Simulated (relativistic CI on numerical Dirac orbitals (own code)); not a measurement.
## Cm4+: 5f valence photoemission

Computed with this model: Dirac-Coulomb-Breit CI, orbitals from a KLI potential per configuration, a model potential for QED, valence Slater integrals scaled by 0.8, multiplet model of photoemission in the sudden approximation; configurations [Rn] 5f6 → [Rn] 5f5; 300 K; Lorentzian 0.2 eV and Gaussian 0.3 eV FWHM. Energies are those of the free ion, without screening or charge transfer. The energies are binding energies and can lie tens of eV above those of solids. S is read from ⟨S²⟩ = S(S + 1).

free ion: ground-state S = 2.31, centroid 52.95 eV. Peaks (eV, height): 52.4 (100), 53.0 (21), 53.6 (31), 55.4 (7).

Strongest unbroadened transitions for free ion:

| Energy (eV) | Relative strength |
| --- | --- |
| 52.40 | 100.0 |
| 53.04 | 14.9 |
| 53.58 | 29.1 |
| 54.14 | 2.4 |
| 55.41 | 6.7 |
| 56.17 | 0.0 |
| 56.20 | 0.2 |
| 56.56 | 0.2 |
| 56.63 | 2.5 |
| 56.93 | 0.1 |
| 57.21 | 0.1 |
| 57.49 | 0.1 |
| 57.74 | 0.0 |
| 58.06 | 0.2 |
| 58.18 | 0.0 |
| 59.17 | 0.0 |
| 59.49 | 0.1 |
| 60.01 | 0.1 |
